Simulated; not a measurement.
Q: These are the eigenvalues of the occupied orbitals of an atom or ion with whole-number occupations (Ry). Calculated with a radial shooting solver on a logarithmic mesh with Libxc functionals: scalar-relativistic Kohn-Sham, BLYP, spin-polarised, spherical densities, finite nucleus; Fermi nuclear charge, rms radius of each element as measured or else 0.836 A^(1/3) + 0.57 fm.

1s up: -10537.02
1s down: -10536.22
2s up: -2467.455
2s down: -2466.889
2p up: -2108.795
2p down: -2108.009
3s up: -981.4777
3s down: -979.2331
3p up: -878.9784
3p down: -876.7534

Which element is it, and in what charge state? The configuration may be excited. Open shells, if any, are filled with parallel spins first.

A: Z = 98, californium, charge +82: Cf82+ in [Ne] 3s2 3p4. The list shows which subshells hold electrons but not how many an open one holds; the 1s level, -5268.5 hartree, gives Z - s = 102.6 by -(Z - s)^2/2, which with screening and relativity narrows Z to a few neighbours, and the depths of the outer levels then fix element, charge and occupations together.

The calculation behind this took 0.15 s of wall time on one thread (processor not recorded).
